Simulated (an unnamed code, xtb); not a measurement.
One start, two levels: [GeBr2]+ (intended: bonds Ge1–Br2, Ge1–Br3), positions of Ge1 and Br3 exchanged.

```xyz
3

Ge    -1.5371    -0.8134     0.7341
Br     1.2270     0.1562    -1.4259
Br     0.3101     0.6573     0.6919
```
Charge +1, spin multiplicity 2.

With GFN2-xTB in xtb 6.7.1 the first stationary point (minimum) lies 50.1 kcal/mol below the start; the intended bonds are there; point group C2v.

Problem. What does PBE0/def2-TZVP, unrestricted as run in the unnamed code give from the same start?

Solution. The same connectivity: the first stationary point (minimum) lies 44.5 kcal/mol below the start; the intended bonds are there; point group C2v.
Bond lengths (Å): Ge1–Br2 2.233, Ge1–Br3 2.233; angles (°): Br2–Ge1–Br3 121.6. GFN2-xTB: This xTB method has no spin polarisation; the multiplicity only sets the occupations.
PBE0: <S²> = 0.76. Bonds are judged by distance (1.2 times the sum of covalent radii, 1.32 for bridging hydrogen, 1.5 where pieces are held stiffly; atoms across a flat four-ring of two O, N, S or halogen bridges, and doubly bridged s-block atoms, are not joined).
